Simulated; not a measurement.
Excited configurations of the einsteinium ion Es2+: one electron is placed in a higher orbital outside [Rn] 5f10. The ground configuration is [Rn] 5f11. Calculated with a radial shooting solver on a logarithmic mesh with Libxc functionals: Dirac Kohn-Sham, PBEsol, spin-unpolarised, spherical densities, finite nucleus; open shells fill j = l - 1/2 first; Fermi nuclear charge, rms radius 5.85 fm (estimated from 0.836 A^(1/3) + 0.57 fm). Excitation = E - E(ground); binding = E(ion) - E, where the ion is the core of charge +3; n* = 3/sqrt(2 binding) in atomic units, and the quantum defect is n - n*.

outer orbital  excitation (eV)  binding (eV)     n*  quantum defect  eigenvalue (eV)  <r> (bohr)
6d3/2                    5.698        19.406  2.512           3.488          -14.964       2.462
6f5/2                   17.326         7.779  3.968           2.032           -6.193       5.859
7s1/2                    4.480        20.625  2.437           4.563          -17.295       3.139
7p1/2                    9.109        15.996  2.767           4.233          -13.273       3.699
7d3/2                   15.787         9.317  3.625           3.375           -7.764       5.847
7f5/2                   19.922         5.183  4.861           2.139           -4.285       10.06

The Delta-SCF ionisation energy is 25.105 eV (NIST Atomic Spectra Database: 22.7 eV, semi-empirical). Self-interaction in the functional shifts the binding energies and quantum defects, so they are the method's values and not measured ones. Spin polarisation and multiplet splitting are left out, so open shells lie too high by an amount that depends on their filling.

Beside tabulated values, note that spin-unpolarised runs miss the spin-polarisation part of the exchange energy of open shells.

Run times: 8 timed runs behind this needed 0.19 to 0.21 s of wall time each (median 0.2 s), on one thread (processor not recorded).
